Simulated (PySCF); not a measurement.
Cr (SMILES [Cr]), septet.

Input for PySCF:
```python
from pyscf import gto, scf, dft

mol = gto.Mole()
mol.atom = '''
    Cr    0.00000000    0.00000000    0.00000000
'''
mol.basis = 'cc-pvtz'
mol.spin = 6
mol.verbose = 3
mol.build()

mf = dft.UKS(mol)
mf.xc = 'b97m_v'
mf = mf.density_fit(auxbasis='def2-universal-jkfit')
mf.kernel()
```

**Question.** Predict the total energy from DF-B97M-V/cc-pVTZ run with PySCF.

**Answer.** -1044.2164 Eh

**Question.** Predict the HOMO energy from DF-B97M-V/cc-pVTZ.

**Answer.** -4.03 eV

These values belong to the state on which the SCF converged, which isn't shown to be the lowest.
